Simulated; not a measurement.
Consider the ligand exchange at the Si–O bond: `CB(N)O[SiH3]` + `C=NC=N` → `C=N/C=N/[SiH3]` + `CB(N)O`.

Computed with an electronic-structure code on PBE0-D4/def2-TZVP structures; ΔE is electronic, products minus reactants. CBS: MP2 limit from def2 TZ/QZ plus the TZ coupled-cluster correction, frozen cores. This one scheme is used for every species. Functionals use def2-TZVPP. B3LYP here is the variant with VWN-RPA as its local correlation; programs differ in this. Each species was taken in one conformer, which may not be the lowest.

Is it downhill or uphill in electronic energy at CCSD(T)/CBS, and by how much? (Estimate.)

The calculation gave: Uphill: ΔE = +12.5 kcal/mol.

What do these levels give: PBE-D4, r2SCAN-D4, B3LYP-D4, PBE, B3LYP, HF/def2-TZVPP, CCSD/def2-TZVPP, CCSD(T)/def2-TZVPP, HF/def2-QZVPP, MP2/def2-QZVPP, SCS-MP2/def2-QZVPP, CCSD/CBS(def2)? (Best estimate.)

Computed: PBE-D4 9.9, r2SCAN-D4 11.5, B3LYP-D4 12.0, PBE 9.7, B3LYP 11.7, HF/def2-TZVPP 14.2, CCSD/def2-TZVPP 13.1, CCSD(T)/def2-TZVPP 12.8, HF/def2-QZVPP 14.3, MP2/def2-QZVPP 11.6, SCS-MP2/def2-QZVPP 12.4, CCSD/CBS(def2) 12.8 kcal/mol.

Largest T1 diagnostic among the species: 0.015.

From PBE to PBE0 (25 % exact exchange), in def2-TZVPP and without D4, ΔE moves by +1.0 kcal/mol. In def2-TZVPP, CCSD(T) changes the Hartree–Fock value by −1.4 kcal/mol (the triples alone add −0.3 kcal/mol) and MP2 changes it by −2.5 kcal/mol.

Wall times of runs on species here (8 to 13 atoms): PBE0-D4/def2-TZVPP single point (4 runs), 2.5 to 3.2 s each; PBE0-D4/def2-TZVP vibrational analysis (3 runs), 77 s to 2.8 min each. They ran on 2 to 4 threads of Arm Neoverse V1 (where recorded). Some hosts were shared with other jobs. The program was a development build.
